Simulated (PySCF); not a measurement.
PySCF job for Si(H)2(Br)(OEt) (C2H7BrOSi), SMILES CCO[SiH2]Br, HF/def2-TZVP. The structure is a stationary point at PBE0-D3(BJ)/def2-SVP. One conformer was computed; it need not be the lowest.

```python
import numpy as np
from pyscf import gto, scf, dft, lo
from pyscf.data import radii
from pyscf.prop.polarizability import rks as pol

mol = gto.M(
    atom='''
    Si    0.43083406    0.90258604    0.64615541
    Br    1.43994809   -0.65063979   -0.59994098
    O    -1.19084479    0.91371053    0.35487964
    C    -2.07019333   -0.17333490    0.56553337
    C    -3.47891879    0.25343969    0.23408405
    H     0.72974528    0.55895945    2.06507956
    H     0.94852979    2.23441605    0.25638545
    H    -2.00707729   -0.51268830    1.61717601
    H    -1.76480182   -1.02588169   -0.06827236
    H    -3.54461162    0.57804614   -0.81473956
    H    -3.78968772    1.09328337    0.87286314
    H    -4.18052532   -0.58026010    0.38652431
    ''',
    basis='def2-TZVP',
    charge=0,
    spin=0,
    max_memory=1600,
    verbose=4,
)
mf = scf.RHF(mol).density_fit(auxbasis='def2-universal-jkfit')
mf.conv_tol = 1e-10
mf.max_cycle = 100
mf.kernel()
mf.analyze()

dm = mf.make_rdm1()
dma, dmb = (dm[0], dm[1]) if dm.ndim == 3 else (dm / 2, dm / 2)
S, Zs, sl = mol.intor('int1e_ovlp'), mol.atom_charges(), mol.aoslice_by_atom()[:, 2:]
def atom_sum(d, blocks=sl):
    return np.array([d[p0:p1].sum() for p0, p1 in blocks])
pop = {'Mulliken': (atom_sum(np.diag(dma @ S)), atom_sum(np.diag(dmb @ S)))}
for name, c in (('lowdin', lo.orth_ao(mol, 'lowdin', pre_orth_ao=None)), ('meta_lowdin', lo.orth_ao(mol, 'meta_lowdin'))):
    c = S @ c
    pop[name] = (atom_sum(np.diag(c.T @ dma @ c)), atom_sum(np.diag(c.T @ dmb @ c)))
orbo = mf.mo_coeff[:, mf.mo_occ > 0]
c = S @ lo.vec_lowdin(lo.iao.iao(mol, orbo), S)
ref = lo.iao.reference_mol(mol).aoslice_by_atom()[:, 2:]
pop['IAO'] = (atom_sum(np.diag(c.T @ dma @ c), ref), atom_sum(np.diag(c.T @ dmb @ c), ref))
for name, (a, b) in pop.items():
    print(name, 'charges', (Zs - a - b).round(4), 'spin', (a - b).round(4))
PS, RS = (dma + dmb) @ S, (dma - dmb) @ S
mayer = np.array([[(PS[a:b, c:d] * PS[c:d, a:b].T + RS[a:b, c:d] * RS[c:d, a:b].T).sum() for c, d in sl] for a, b in sl])
c = S @ lo.orth_ao(mol, 'lowdin', pre_orth_ao=None)
wa, wb = c.T @ dma @ c, c.T @ dmb @ c
wiberg = np.array([[2 * (wa[a:b, e:f]**2 + wb[a:b, e:f]**2).sum() for e, f in sl] for a, b in sl])
for i in range(mol.natm):
    for j in range(i):
        if max(mayer[i, j], wiberg[i, j]) > 0.1:
            print(f'bond order {mol.atom_symbol(j)}{j + 1}-{mol.atom_symbol(i)}{i + 1}: Mayer {mayer[i, j]:.3f}, Wiberg (Lowdin) {wiberg[i, j]:.3f}')
# multipoles about the centre of nuclear charge
Zn = np.array([gto.charge(mol.atom_pure_symbol(i)) for i in range(mol.natm)])
O = Zn @ mol.atom_coords() / Zn.sum()
R = mol.atom_coords() - O
with mol.with_common_orig(O):
    r, rr = mol.intor('int1e_r'), mol.intor('int1e_rr').reshape(3, 3, mol.nao, mol.nao)
dip = (Zs @ R - np.einsum('xij,ij->x', r, dma + dmb)) * 2.541746473
q2 = np.einsum('a,ax,ay->xy', Zs, R, R) - np.einsum('xyij,ij->xy', rr, dma + dmb)
quad = (1.5 * q2 - 0.5 * np.trace(q2) * np.eye(3)) * 1.3450342
print('dipole / D', dip.round(4), 'traceless quadrupole (Buckingham) / D A', quad.round(4))
# charges fitted to the electrostatic potential on shells of 1.4 to 2.0 van der Waals radii
rv = radii.VDW[Zn]
leb = dft.LebedevGrid.MakeAngularGrid(50)[:, :3]
pts = np.vstack([p for s in (1.4, 1.6, 1.8, 2.0) for i in range(mol.natm) for p in [mol.atom_coord(i) + s * rv[i] * leb]
                 for p in [p[(np.linalg.norm(p[:, None] - mol.atom_coords(), axis=2) >= s * rv - 1e-6).all(1)]]])
A = 1 / np.linalg.norm(pts[:, None] - mol.atom_coords(), axis=2)
V = A @ Zs - np.hstack([np.einsum('gij,ij->g', mol.intor('int1e_grids', grids=p), dma + dmb) for p in np.array_split(pts, 40)])
n = mol.natm
esp = np.linalg.solve(np.block([[A.T @ A, np.ones((n, 1))], [np.ones((1, n)), np.zeros((1, 1))]]), np.r_[A.T @ V, mol.charge])[:n]
print('ESP charges', esp.round(4))
p = pol.Polarizability(mf)
p.max_cycle_cphf = 60
try:
    alpha = p.polarizability()
except RuntimeError as err:
    print('polarisability failed:', err)
```

It prints:

```
PySCF version 2.14.0

[INPUT] verbose = 4
[INPUT] num. atoms = 12
[INPUT] num. electrons = 76
[INPUT] charge = 0
[INPUT] spin (= nelec alpha-beta = 2S) = 0
[INPUT] symmetry False subgroup None
[INPUT] Mole.unit = angstrom
[INPUT] Symbol           X                Y                Z      unit          X                Y                Z       unit  Magmom
[INPUT]  1 Si     0.430834060000   0.902586040000   0.646155410000 AA    0.814158378534   1.705640419456   1.221056758806 Bohr   0.0
[INPUT]  2 Br     1.439948090000  -0.650639790000  -0.599940980000 AA    2.721107523691  -1.229531008845  -1.133724143103 Bohr   0.0
[INPUT]  3 O     -1.190844790000   0.913710530000   0.354879640000 AA   -2.250370509965   1.726662658831   0.670625326784 Bohr   0.0
[INPUT]  4 C     -2.070193330000  -0.173334900000   0.565533370000 AA   -3.912098418601  -0.327555488829   1.068703183602 Bohr   0.0
[INPUT]  5 C     -3.478918790000   0.253439690000   0.234084050000 AA   -6.574203722703   0.478931603195   0.442354744629 Bohr   0.0
[INPUT]  6 H      0.729745280000   0.558959450000   2.065079560000 AA    1.379018719894   1.056280275238   3.902434793837 Bohr   0.0
[INPUT]  7 H      0.948529790000   2.234416050000   0.256385450000 AA    1.792461524091   4.222434382832   0.484498282823 Bohr   0.0
[INPUT]  8 H     -2.007077290000  -0.512688300000   1.617176010000 AA   -3.792826388934  -0.968840474269   3.056019754117 Bohr   0.0
[INPUT]  9 H     -1.764801820000  -1.025881690000  -0.068272360000 AA   -3.334992103934  -1.938635430306  -0.129016062278 Bohr   0.0
[INPUT] 10 H     -3.544611620000   0.578046140000  -0.814739560000 AA   -6.698345179751   1.092348891962  -1.539634631249 Bohr   0.0
[INPUT] 11 H     -3.789687720000   1.093283370000   0.872863140000 AA   -7.161471888427   2.066006145842   1.649472278828 Bohr   0.0
[INPUT] 12 H     -4.180525320000  -0.580260100000   0.386524310000 AA   -7.900047911610  -1.096532670013   0.730425086386 Bohr   0.0

nuclear repulsion = 411.753041669216
number of shells = 90
number of NR pGTOs = 360
number of NR cGTOs = 220
basis = def2-TZVP
ecp = {}


******** <class 'pyscf.df.df_jk.DFRHF'> ********
method = DFRHF
initial guess = minao
damping factor = 0
level_shift factor = 0
DIIS = <class 'pyscf.scf.diis.CDIIS'>
diis_start_cycle = 1
diis_space = 8
diis_damp = 0
SCF conv_tol = 1e-10
SCF conv_tol_grad = None
SCF max_cycles = 100
direct_scf = False
Set gradient conv threshold to 1e-05
Initial guess from minao.
******** <class 'pyscf.df.df.DF'> ********
auxbasis = def2-universal-jkfit
init E= -3015.55408056196
  HOMO = -0.339081149373584  LUMO = 0.0668165027434347  gap/eV = 11.04504
cycle= 1 E= -3016.0940006675  delta_E= -0.54  |g|= 0.611  |ddm|= 2.42
  HOMO = -0.412170675910108  LUMO = 0.10210881584482  gap/eV = 13.99426
cycle= 2 E= -3016.16642998542  delta_E= -0.0724  |g|= 0.348  |ddm|= 0.545
  HOMO = -0.414363486789028  LUMO = 0.119968807805381  gap/eV = 14.53992
cycle= 3 E= -3016.18811545768  delta_E= -0.0217  |g|= 0.069  |ddm|= 0.202
  HOMO = -0.41601646529149  LUMO = 0.126371199193538  gap/eV = 14.75912
cycle= 4 E= -3016.18940581046  delta_E= -0.00129  |g|= 0.0176  |ddm|= 0.0676
  HOMO = -0.415878346498116  LUMO = 0.124823397299438  gap/eV = 14.71324
cycle= 5 E= -3016.18950269096  delta_E= -9.69e-05  |g|= 0.00371  |ddm|= 0.0195
  HOMO = -0.415856924584304  LUMO = 0.124907663014471  gap/eV = 14.71495
cycle= 6 E= -3016.18950831329  delta_E= -5.62e-06  |g|= 0.00109  |ddm|= 0.00465
  HOMO = -0.415871319256504  LUMO = 0.124894979232677  gap/eV = 14.71500
cycle= 7 E= -3016.18950896031  delta_E= -6.47e-07  |g|= 0.000358  |ddm|= 0.00166
  HOMO = -0.41591999966402  LUMO = 0.124899405980103  gap/eV = 14.71645
cycle= 8 E= -3016.1895090574  delta_E= -9.71e-08  |g|= 0.000107  |ddm|= 0.000683
  HOMO = -0.415911531714362  LUMO = 0.124899982966919  gap/eV = 14.71623
cycle= 9 E= -3016.18950906558  delta_E= -8.18e-09  |g|= 2.61e-05  |ddm|= 0.000206
  HOMO = -0.415916081645873  LUMO = 0.124899979266587  gap/eV = 14.71635
cycle= 10 E= -3016.18950906599  delta_E= -4.06e-10  |g|= 5.69e-06  |ddm|= 5.45e-05
  HOMO = -0.415916545899592  LUMO = 0.124899823490455  gap/eV = 14.71636
cycle= 11 E= -3016.18950906602  delta_E= -3e-11  |g|= 1.72e-06  |ddm|= 1.32e-05
  HOMO = -0.41591648776187  LUMO = 0.124899933895995  gap/eV = 14.71636
Extra cycle  E= -3016.18950906602  delta_E= -1.82e-12  |g|= 7.18e-07  |ddm|= 2.88e-06
converged SCF energy = -3016.18950906602
**** SCF Summaries ****
Total Energy =                       -3016.189509066022310
Nuclear Repulsion Energy =             411.753041669215690
One-electron Energy =                -5015.072997216348085
Two-electron Energy =                 1587.130446481110312
Two-electron Coulomb Energy =         1718.409275630601996
DFT Exchange-Correlation Energy =     -131.278829149491685
HOMO-LUMO gap [eV] =                    14.716364415687238
**** MO energy ****
MO #1   energy= -490.011377401155  occ= 2
MO #2   energy= -68.8359996477433  occ= 2
[...]
pop of  1 Br 4py          1.73713
pop of  1 Br 4pz          1.81281
pop of  1 Br 5px          0.00138
pop of  1 Br 5py          0.00228
pop of  1 Br 5pz          0.00208
pop of  1 Br 6px          0.00069
pop of  1 Br 6py          0.00106
pop of  1 Br 6pz          0.00079
pop of  1 Br 3dxy         1.99997
pop of  1 Br 3dyz         1.99997
pop of  1 Br 3dz^2        1.99997
pop of  1 Br 3dxz         1.99997
pop of  1 Br 3dx2-y2      1.99997
pop of  1 Br 4dxy         0.00491
pop of  1 Br 4dyz         0.00713
pop of  1 Br 4dz^2        0.00148
pop of  1 Br 4dxz         0.00378
pop of  1 Br 4dx2-y2      0.00237
pop of  1 Br 5dxy         0.00030
pop of  1 Br 5dyz         0.00027
pop of  1 Br 5dz^2        0.00022
pop of  1 Br 5dxz         0.00033
pop of  1 Br 5dx2-y2      0.00029
pop of  1 Br 6dxy         0.00006
pop of  1 Br 6dyz         0.00005
pop of  1 Br 6dz^2        0.00001
pop of  1 Br 6dxz         0.00004
pop of  1 Br 6dx2-y2      0.00002
pop of  1 Br 4f-3         0.00018
pop of  1 Br 4f-2         0.00071
pop of  1 Br 4f-1         0.00031
pop of  1 Br 4f+0         0.00030
pop of  1 Br 4f+1         0.00014
pop of  1 Br 4f+2         0.00034
pop of  1 Br 4f+3         0.00036
pop of  2 O 1s            1.99999
pop of  2 O 2s            1.61656
pop of  2 O 3s            0.00266
pop of  2 O 4s            0.00133
pop of  2 O 5s            0.00009
pop of  2 O 2px           1.53588
pop of  2 O 2py           1.64092
pop of  2 O 2pz           1.86987
pop of  2 O 3px           0.00303
pop of  2 O 3py           0.00452
pop of  2 O 3pz           0.00727
pop of  2 O 4px           0.00359
pop of  2 O 4py           0.00148
pop of  2 O 4pz           0.00187
pop of  2 O 3dxy          0.00251
pop of  2 O 3dyz          0.00124
pop of  2 O 3dz^2         0.00221
pop of  2 O 3dxz          0.00175
pop of  2 O 3dx2-y2       0.00329
pop of  2 O 4dxy          0.00022
pop of  2 O 4dyz          0.00010
pop of  2 O 4dz^2         0.00025
pop of  2 O 4dxz          0.00034
pop of  2 O 4dx2-y2       0.00037
pop of  2 O 4f-3          0.00017
pop of  2 O 4f-2          0.00007
pop of  2 O 4f-1          0.00010
pop of  2 O 4f+0          0.00018
pop of  2 O 4f+1          0.00021
pop of  2 O 4f+2          0.00008
pop of  2 O 4f+3          0.00036
pop of  3 C 1s            1.99999
pop of  3 C 2s            0.98057
pop of  3 C 3s            0.00295
pop of  3 C 4s            0.00082
pop of  3 C 5s            0.00008
pop of  3 C 2px           0.91951
pop of  3 C 2py           0.88268
pop of  3 C 2pz           1.08547
pop of  3 C 3px           0.00308
pop of  3 C 3py           0.00459
pop of  3 C 3pz           0.00384
pop of  3 C 4px           0.00038
pop of  3 C 4py           0.00065
pop of  3 C 4pz           0.00071
pop of  3 C 3dxy          0.00303
pop of  3 C 3dyz          0.00325
pop of  3 C 3dz^2         0.00312
pop of  3 C 3dxz          0.00146
pop of  3 C 3dx2-y2       0.00319
pop of  3 C 4dxy          0.00032
pop of  3 C 4dyz          0.00014
pop of  3 C 4dz^2         0.00022
pop of  3 C 4dxz          0.00023
pop of  3 C 4dx2-y2       0.00034
pop of  3 C 4f-3          0.00039
pop of  3 C 4f-2          0.00009
pop of  3 C 4f-1          0.00063
pop of  3 C 4f+0          0.00070
pop of  3 C 4f+1          0.00010
pop of  3 C 4f+2          0.00007
pop of  3 C 4f+3          0.00056
pop of  4 C 1s            1.99999
pop of  4 C 2s            1.02399
pop of  4 C 3s            0.00252
pop of  4 C 4s            0.00142
pop of  4 C 5s            0.00003
pop of  4 C 2px           1.01922
pop of  4 C 2py           1.09733
pop of  4 C 2pz           1.10632
pop of  4 C 3px           0.00361
pop of  4 C 3py           0.00277
pop of  4 C 3pz           0.00227
pop of  4 C 4px           0.00034
pop of  4 C 4py           0.00042
pop of  4 C 4pz           0.00052
pop of  4 C 3dxy          0.00205
pop of  4 C 3dyz          0.00182
pop of  4 C 3dz^2         0.00235
pop of  4 C 3dxz          0.00050
pop of  4 C 3dx2-y2       0.00182
pop of  4 C 4dxy          0.00039
pop of  4 C 4dyz          0.00018
pop of  4 C 4dz^2         0.00022
pop of  4 C 4dxz          0.00019
pop of  4 C 4dx2-y2       0.00017
pop of  4 C 4f-3          0.00037
pop of  4 C 4f-2          0.00009
pop of  4 C 4f-1          0.00065
pop of  4 C 4f+0          0.00073
pop of  4 C 4f+1          0.00005
pop of  4 C 4f+2          0.00006
pop of  4 C 4f+3          0.00066
pop of  5 H 1s            1.13922
pop of  5 H 2s            0.00402
pop of  5 H 3s            0.00157
pop of  5 H 2px           0.00040
pop of  5 H 2py           0.00057
pop of  5 H 2pz           0.00582
pop of  6 H 1s            1.11881
pop of  6 H 2s            0.00465
pop of  6 H 3s            0.00103
pop of  6 H 2px           0.00084
pop of  6 H 2py           0.00509
pop of  6 H 2pz           0.00070
pop of  7 H 1s            0.91693
pop of  7 H 2s            0.00481
pop of  7 H 3s            0.00204
pop of  7 H 2px           0.00013
pop of  7 H 2py           0.00023
pop of  7 H 2pz           0.00147
pop of  8 H 1s            0.90737
pop of  8 H 2s            0.00505
pop of  8 H 3s            0.00215
pop of  8 H 2px           0.00027
pop of  8 H 2py           0.00098
pop of  8 H 2pz           0.00061
pop of  9 H 1s            0.89255
pop of  9 H 2s            0.00472
pop of  9 H 3s            0.00185
pop of  9 H 2px           0.00002
pop of  9 H 2py           0.00015
pop of  9 H 2pz           0.00113
pop of  10 H 1s           0.89498
pop of  10 H 2s           0.00464
pop of  10 H 3s           0.00183
pop of  10 H 2px          0.00013
pop of  10 H 2py          0.00080
pop of  10 H 2pz          0.00037
pop of  11 H 1s           0.89822
pop of  11 H 2s           0.00422
pop of  11 H 3s           0.00169
pop of  11 H 2px          0.00069
pop of  11 H 2py          0.00066
pop of  11 H 2pz          0.00002
 [note: PySCF takes these on meta-Lowdin orbitals]
 ** Mulliken atomic charges  **
charge of    0Si =      1.04277
charge of    1Br =     -0.33061
charge of    2O =     -0.70251
charge of    3C =      0.09686
charge of    4C =     -0.27305
charge of    5H =     -0.15159
charge of    6H =     -0.13113
charge of    7H =      0.07439
charge of    8H =      0.08357
charge of    9H =      0.09958
charge of   10H =      0.09725
charge of   11H =      0.09449
Dipole moment(X, Y, Z, Debye): -1.24260, -0.01836,  1.15360
Mulliken charges [ 0.6448 -0.3119 -0.4951  0.042  -0.2861 -0.0441 -0.0339  0.0797  0.0949
  0.1075  0.1033  0.0989] spin [0. 0. 0. 0. 0. 0. 0. 0. 0. 0. 0. 0.]
lowdin charges [-0.0077  0.1335  0.0188 -0.3261 -0.2866 -0.0554 -0.0497  0.1125  0.1143
  0.1163  0.1148  0.1153] spin [0. 0. 0. 0. 0. 0. 0. 0. 0. 0. 0. 0.]
meta_lowdin charges [ 1.0428 -0.3306 -0.7025  0.0969 -0.2731 -0.1516 -0.1311  0.0744  0.0836
  0.0996  0.0972  0.0945] spin [0. 0. 0. 0. 0. 0. 0. 0. 0. 0. 0. 0.]
IAO charges [ 1.152  -0.3271 -0.7332  0.039  -0.3576 -0.1931 -0.1698  0.1015  0.1109
  0.1288  0.1264  0.1221] spin [0. 0. 0. 0. 0. 0. 0. 0. 0. 0. 0. 0.]
bond order Si1-Br2: Mayer 1.048, Wiberg (Lowdin) 1.706
bond order Si1-O3: Mayer 1.127, Wiberg (Lowdin) 1.553
bond order Si1-C4: Mayer 0.034, Wiberg (Lowdin) 0.188
bond order O3-C4: Mayer 0.885, Wiberg (Lowdin) 1.436
bond order O3-C5: Mayer -0.026, Wiberg (Lowdin) 0.114
bond order C4-C5: Mayer 1.005, Wiberg (Lowdin) 1.317
bond order Si1-H6: Mayer 0.961, Wiberg (Lowdin) 0.947
bond order Si1-H7: Mayer 0.971, Wiberg (Lowdin) 0.950
bond order C4-H8: Mayer 0.981, Wiberg (Lowdin) 0.883
bond order C4-H9: Mayer 0.979, Wiberg (Lowdin) 0.883
bond order C5-H10: Mayer 0.983, Wiberg (Lowdin) 0.908
bond order C5-H11: Mayer 0.983, Wiberg (Lowdin) 0.909
bond order C5-H12: Mayer 0.981, Wiberg (Lowdin) 0.907
dipole / D [-1.2426 -0.0184  1.1536] traceless quadrupole (Buckingham) / D A [[ 1.3298  4.4572 -0.2038]
 [ 4.4572 -1.4146  0.8338]
 [-0.2038  0.8338  0.0848]]
ESP charges [ 0.2146 -0.1556 -0.3295  0.367  -0.4858 -0.0129  0.016   0.0089 -0.0043
  0.135   0.1291  0.1176]
Isotropic polarizability 67.2665122091
Polarizability anisotropy 9.71900124728
 [note: PySCF takes this from the diagonal elements only, so it depends on the axes; the off-diagonal elements (xy -2.32, xz -4.11, yz 4.92 bohr^3) make the rotation-invariant anisotropy larger]
```

Self-consistency was reached.
